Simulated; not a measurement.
Problem. Predict a relaxed structure of mer-TiCl3(THF)3 (C12H24Cl3O3Ti), charge 0, doublet, at r2SCAN-D4/def2-SVP.

Solution. 
```xyz
43

C     2.1993   -1.1490   -0.1822
C     3.2407   -1.4928    0.8745
C     2.3721   -1.8433    2.0841
C     1.2846   -0.7890    1.9869
C    -2.0371   -2.1482    0.9248
C    -2.9623   -2.3848    2.1044
C    -3.8986   -1.1778    2.0109
C    -2.9413   -0.0532    1.6533
C     0.8736    2.9546   -1.3521
C     1.3991    3.5168   -2.6605
C     0.7610    2.5733   -3.6787
C     0.9298    1.2273   -3.0019
Cl   -0.3127    1.8925    1.4191
Cl   -0.5661   -1.5004   -1.8437
Cl   -2.3305    1.4705   -1.4821
O     1.0625   -0.6435    0.5652
O    -1.8910   -0.7034    0.8757
O     0.7728    1.5113   -1.5757
Ti   -0.6217    0.3841   -0.3786
H     2.5158   -0.3649   -0.8865
H     1.8522   -2.0211   -0.7586
H     3.9023   -2.3117    0.5544
H     3.8696   -0.6160    1.1033
H     1.9448   -2.8547    1.9725
H     2.9131   -1.8017    3.0415
H     0.3242   -1.0611    2.4494
H     1.5959    0.1873    2.3945
H    -1.0302   -2.5816    1.0159
H    -2.4664   -2.4814   -0.0340
H    -3.4825   -3.3522    2.0372
H    -2.3985   -2.3629    3.0535
H    -4.6345   -1.3296    1.2034
H    -4.4490   -0.9743    2.9418
H    -3.3689    0.7403    1.0236
H    -2.4591    0.4076    2.5305
H     1.5188    3.1084   -0.4767
H    -0.1381    3.3220   -1.1172
H     1.1136    4.5713   -2.7960
H     2.5004    3.4510   -2.7072
H    -0.3136    2.7977   -3.7862
H     1.2307    2.6039   -4.6734
H     0.1833    0.4708   -3.2770
H     1.9419    0.8079   -3.1520
```
The metal has 6 neighbours: Cl 2.37 Å, Cl 2.39 Å, Cl 2.31 Å, O 2.19 Å, O 2.09 Å, O 2.16 Å. This is one stationary point.

Single mean-field runs in def2-SVP are fitted with def2-universal-jkfit.

Time and hardware: the r2SCAN-D4/def2-SVP relaxation behind this (43 atoms in its input) took 2.5 min on one NVIDIA H100 GPU, with 2 threads of AMD EPYC 7R13. Launch command: `dft run in.yaml --threads 2 --pin off --events-out ev --progress --plain --max-ram 22528MiB --backend cuda --devices 0, --max-vram 18GiB`. The host and GPU were shared, so the time is rough. The program was a development build.
